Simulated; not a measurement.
The numbers below are computed, except where a source is named.
All-electron atom: Bk24+ in [Xe] 4f14 5d5 (the NIST ground configuration). Code: a radial shooting solver on a logarithmic mesh with Libxc functionals. Model: scalar-relativistic Kohn-Sham, PBE, spin-polarised, spherical densities, finite nucleus; open shells are filled with parallel spins first (spin-orbit coupling, left out, can overturn this in heavy ions); Fermi nuclear charge, rms radius 5.82 fm (estimated from 0.836 A^(1/3) + 0.57 fm).

Normalised radial functions P(r) = r R(r), r in bohr:

```
   r/bohr * 5s up, o 5p up, + 5d down (the largest magnitude, 1.56, reaches the edge; | marks zero, & curves that meet)
0.0006843                             &  *
0.0008982                             &  *
 0.001188                             &   *
  0.00156                             &   *
 0.002064                             &    *
 0.002709                             +o   *
 0.003585                             +o    *
 0.004705                             +o    *
 0.006225                             + o  *
 0.008171                             +  o*
  0.01081                             +  *o
  0.01419                             *+    o
  0.01878                         *   |+     o
  0.02465                      *      | +     o
  0.03261                     *       |   +   o
   0.0428                      *      |    o+
  0.05664                            *o        +
  0.07434                      o      |      *   +
  0.09836                  o          |        +  *
   0.1291                     o       |   +  *
   0.1708                      *+     |   o
   0.2242            *  +             |              o
   0.2967                 + *         |            o
   0.3894                         o   |+         *
   0.5152       o                     |                 +        *
   0.6763   o                         |                       *+
   0.8948              o              |           *      +
    1.175                        o    |  *    +
    1.554                            o* +
     2.04                             &
    2.699                             &
```

5s up: eigenvalue -937.00 eV, 4 radial nodes at r = 0.0140, 0.0582, 0.151, 0.340 bohr, <r> = 0.581 bohr, 90 % of the charge inside 0.812 bohr. 5p up: eigenvalue -794.24 eV, 3 radial nodes at r = 0.0555, 0.158, 0.370 bohr, <r> = 0.640 bohr, 90 % of the charge inside 0.898 bohr. 5d down (empty): eigenvalue -640.66 eV, 2 radial nodes at r = 0.145, 0.385 bohr, <r> = 0.701 bohr, 90 % of the charge inside 0.996 bohr.

Timing: the run behind this needed 0.27 s of wall time on one thread (processor not recorded).
